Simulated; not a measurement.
All-electron atom: neutral roentgenium in [Rn] 5f14 6d10 7s1 (a chosen configuration; the ground configuration is not known). Method: non-relativistic Kohn-Sham, r2SCAN, spin-polarised, spherical densities, point nucleus; open shells are filled with parallel spins first (spin-orbit coupling, left out, can overturn this in heavy ions); meta-GGA in the generalised Kohn-Sham scheme; relativity is left out, which matters for an element this heavy; computed with a radial shooting solver on a logarithmic mesh with Libxc functionals.

Unscreened Slater integrals over Kohn-Sham orbitals (eV). They are taken over the spin-up orbitals.

integral,value
"F0(7s,7s)",6.7375
"F0(7s,6d)",8.2649
"G2(7s,6d)",1.3696
"F0(7s,6p)",8.5415
"G1(7s,6p)",0.40833
"F0(7s,6s)",8.5956
"G0(7s,6s)",0.25269
"F0(6d,6d)",13.868
"F2(6d,6d)",7.2531
"F4(6d,6d)",4.8203
"F0(6d,6p)",15.755
"F2(6d,6p)",7.9693
"G1(6d,6p)",9.5910
"G3(6d,6p)",5.9915
"F0(6d,6s)",16.181
"G2(6d,6s)",6.8264
"F0(6p,6p)",18.753
"F2(6p,6p)",10.292
"F0(6p,6s)",19.530
"G1(6p,6s)",13.592
"F0(6s,6s)",20.438

The run behind this took 0.28 s (wall time) on one thread (processor not recorded).
